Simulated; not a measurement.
Am, configuration [Hg] 5f8 6p5 7s2 (not the ground configuration). Calculated with a radial shooting solver on a logarithmic mesh with Libxc functionals: Dirac Kohn-Sham, PBEsol, spin-unpolarised, spherical densities, finite nucleus; open shells fill j = l - 1/2 first; Fermi nuclear charge, rms radius 5.9048 fm.

Radial electron density D(r) = 4 pi r^2 rho(r):

```
   r/bohr * D(r) (the largest magnitude, 180, reaches the edge; | marks zero)
 0.001918 |                 *
 0.002642 |                        *
 0.003638 |                                *
 0.005011 |                                       *
   0.0069 |                                            *
 0.009502 |                                            *
  0.01319 |                                         *
  0.01817 |                                       *
  0.02502 |                                             *
  0.03445 |                                                      *
  0.04744 |                                                      *
  0.06534 |                                             *
   0.0907 |                                                  *
   0.1249 |                                                     *
    0.172 |                                     *
   0.2369 |                                     *
   0.3262 |                                   *
   0.4492 |                 *
   0.6186 |            *
   0.8588 |         *
    1.183 |    *
    1.629 |  *
    2.243 |*
    3.089 *
    4.254 *
    5.905 *
    8.132 *
     11.2 *
```

D(r) has 4 maxima, at r = 0.00829, 0.0401, 0.113, 0.276 bohr, and minima at 0.0173, 0.0708, 0.199 bohr, inside which lie 2.10, 10.86, 30.22 electrons.

Cost: the run behind this took 0.32 s (wall time) on one thread (processor not recorded).
